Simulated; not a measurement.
Lv, 116 electrons, occupied as [Rn] 5f14 6d10 7s2 7p4 (a chosen configuration; the ground configuration is not known). Calculated with a radial shooting solver on a logarithmic mesh with Libxc functionals: non-relativistic Kohn-Sham, exchange-only PBE, spin-polarised, spherical densities, point nucleus; open shells are filled with parallel spins first (spin-orbit coupling, left out, can overturn this in heavy ions); relativity is left out, which matters for an element this heavy.

Local quantities along the radius. ELF = 1/(1 + alpha^2) is the electron localisation function; alpha = (tau - tau_W)/tau_unif compares the Pauli kinetic energy density with that of the uniform gas (summed over spins).

```
   r/bohr * ELF (the largest magnitude, 0.999, reaches the edge; | marks zero)
0.0004332 |                                                      *
0.0005966 |                                                      *
0.0008216 |                                                      *
 0.001141 |                                                      *
 0.001571 |                                                      *
 0.002163 |                                                      *
 0.002979 |                                                      *
 0.004135 |                                                      *
 0.005695 |                                                     *
 0.007842 |                                                   *
   0.0108 |                                          *
  0.01487 |                        *
  0.02065 |                   *
  0.02843 |                               *
  0.03916 |                                     *
  0.05392 |                          *
  0.07485 |                        *
   0.1031 |                                   *
    0.142 |                      *
   0.1955 |                             *
   0.2692 |                                   *
   0.3737 |             *
   0.5147 |                                      *
   0.7088 |                       *
   0.9761 |                          *
    1.355 |                                  *
    1.866 |                *
     2.57 |                            *
    3.539 |                                        *
    4.873 |                         *
    6.765 |   *
    9.316 *
```

On this mesh the ELF has minima near r = 0.018, 0.063, 0.17, 0.37, 0.83, 1.9 bohr, which separate the shells, and maxima near 0.039 (0.69), 0.10 (0.65), 0.23 (0.69), 0.51 (0.71), 1.1 (0.67), 3.5 (0.75).

The run behind this took 0.28 s of wall time on one thread (processor not recorded).
